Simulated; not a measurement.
Values are calculated unless marked as measured or tabulated.
All-electron atom: Fl in [Rn] 5f14 6d8 7s1 7p5 (a chosen configuration; the ground configuration is not known). Level of theory: Dirac Kohn-Sham, LDA (Slater exchange, Perdew-Wang correlation), spin-unpolarised, spherical densities, finite nucleus; open shells are shared between the two j in proportion to 2j + 1; Fermi nuclear charge, rms radius 6.1 fm (estimated from 0.836 A^(1/3) + 0.57 fm) (a radial shooting solver on a logarithmic mesh with Libxc functionals). Some entries of the table are withheld. Estimate them.

orbital     occ.  eigenvalue (eV)  <r^2> (bohr^2)  r(max) (bohr)
1s1/2          2        -200787.7       0.0001324       0.005027
2s1/2          2        -41167.03        0.001871        0.03345
2p1/2          2              (1)        0.001188        0.02145
2p3/2          4              (2)        0.002335        0.03386
3s1/2          2        -11083.71         0.01243        0.09667
3p1/2          2        -10599.00         0.01078            (3)
3p3/2          4        -7689.304         0.01675            (4)
3d3/2          4        -6903.592         0.01223        0.08411
3d5/2          6        -6417.854         0.01373        0.08991
4s1/2          2        -3200.945         0.05592         0.2143
4p1/2          2        -2958.276         0.05394         0.2081
4p3/2          4        -2124.312         0.07790         0.2519
4d3/2          4        -1740.908         0.07365         0.2378
4d5/2          6        -1608.935         0.08037         0.2489
4f5/2          6        -1106.053         0.06834         0.2027
4f7/2          8        -1066.984         0.07127         0.2074
5s1/2          2        -854.0041          0.2146         0.4257
5p1/2          2        -743.4998          0.2212         0.4283
5p3/2          4        -500.5554          0.3157         0.5100
5d3/2          4        -338.2186          0.3532         0.5254
5d5/2          6        -304.2859          0.3858         0.5481
6s1/2          2        -171.3129          0.8701         0.8375
6p1/2          2        -130.1426          0.9787         0.8743
5f5/2          6        -111.6222          0.5136         0.5841
5f7/2          8        -104.2186          0.5381         0.5962
6p3/2          4         -76.6003           1.488          1.063
6d3/2        3.2         -27.9267           2.314          1.238
6d5/2        4.8         -23.1089           2.630          1.307
7s1/2          1         -20.7238           4.704          1.829
7p1/2    1.66667         -10.8557           6.624          2.073
7p3/2    3.33333          -4.8179           12.47          2.740

Answer. 
(1) 2p1/2 eigenvalue (eV): -40227.02
(2) 2p3/2 eigenvalue (eV): -28227.39
(3) 3p1/2 r(max) (bohr): 0.08755
(4) 3p3/2 r(max) (bohr): 0.1115

The calculation behind this took 0.2 s on one thread (processor not recorded).
